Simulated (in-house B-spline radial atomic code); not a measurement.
Successive ionisation energies of hassium; each step leads to the configuration of the next row (after the last: [Ar] 3d8). Dirac energy differences include first-order Breit, QED and recoil terms. NIST's values go from ground level to ground level; the uncertainty of those that are theory runs from under 0.1 % in few-electron ions to several per cent in heavy many-electron ones. Computed with an all-electron radial atomic-structure program (B-spline basis): Dirac-Hartree-Fock, average of the configuration, finite nuclei.

| ion | configuration | ionisation energy (eV) | tabulated value (eV) | tabulated kind | computed minus tabulated (eV) | highest orbital | largest mean radius (bohr) |
| --- | --- | --- | --- | --- | --- | --- | --- |
| Hs66+ | [Kr] 4d6 | 4756.3 | 4700 | tabulated theory | 56 | 4d5/2 | 0.25596 |
| Hs67+ | [Kr] 4d5 | 4849.6 | 4790 | tabulated theory | 60 | 4d5/2 | 0.25507 |
| Hs68+ | [Kr] 4d4 | 4943.6 | 5020 | tabulated theory | -76 | 4d5/2 | 0.25417 |
| Hs69+ | [Kr] 4d3 | 5038.2 | 5110 | tabulated theory | -72 | 4d5/2 | 0.25329 |
| Hs70+ | [Kr] 4d2 | ? | ? | tabulated theory | ? | ? | ? |
| Hs71+ | [Kr] 4d1 | 5229.3 | 5310 | tabulated theory | -81 | 4d5/2 | 0.25153 |
| Hs72+ | [Ar] 3d10 4s2 4p6 | ? | ? | tabulated theory | ? | ? | ? |
| Hs73+ | [Ar] 3d10 4s2 4p5 | 6042.5 | 5780 | tabulated theory | 263 | 4p3/2 | 0.24962 |
| Hs74+ | [Ar] 3d10 4s2 4p4 | 6139.1 | 5880 | tabulated theory | 259 | 4p3/2 | 0.24873 |
| Hs75+ | [Ar] 3d10 4s2 4p3 | ? | ? | tabulated theory | ? | ? | ? |
| Hs76+ | [Ar] 3d10 4s2 4p2 | 6333.8 | 6840 | tabulated theory | -506 | 4p3/2 | 0.24696 |
| Hs77+ | [Ar] 3d10 4s2 4p1 | 6431.9 | 6950 | tabulated theory | -518 | 4p3/2 | 0.24608 |
| Hs78+ | [Ar] 3d10 4s2 | 7234.6 | 7230 | tabulated theory | 5 | 4s1/2 | 0.22231 |
| Hs79+ | [Ar] 3d10 4s1 | 7343.6 | 7340 | tabulated theory | 4 | 4s1/2 | 0.22156 |
| Hs80+ | [Ar] 3d10 | 11355.0 | 11200 | tabulated theory | 155 | 3d5/2 | 0.12408 |
| Hs81+ | [Ar] 3d9 | 11567.5 | 11390 | tabulated theory | 177 | 3d5/2 | 0.12359 |

Question: Fill in the row of Hs70+.

Answer: ionisation energy (eV): 5133.4; tabulated value (eV): 5220; computed minus tabulated (eV): -87; highest orbital: 4d5/2; largest mean radius (bohr): 0.25241.

Question: Fill in the row of Hs72+.

Answer: ionisation energy (eV): 5946.4; tabulated value (eV): 5700; computed minus tabulated (eV): 246; highest orbital: 4p3/2; largest mean radius (bohr): 0.25066.

Question: Fill in the row of Hs75+.

Answer: ionisation energy (eV): 6236.2; tabulated value (eV): 5980; computed minus tabulated (eV): 256; highest orbital: 4p3/2; largest mean radius (bohr): 0.24784.

Question: Where is the largest jump?

Answer: From Hs79+ to Hs80+, by a factor of 1.55 (7343.6 to 11355 eV); the highest orbital goes from 4s1/2 to 3d5/2.

Where a p, d or f electron is removed, the computed value is a mean over both j, so it misses the tabulated one by a part of the spin-orbit splitting; averaging over terms and missing correlation add to the gap, relatively most at low charge.

Timing: 17 timed runs behind this took 0.45 to 0.95 s of wall time each (median 0.59 s), on one thread (processor not recorded).
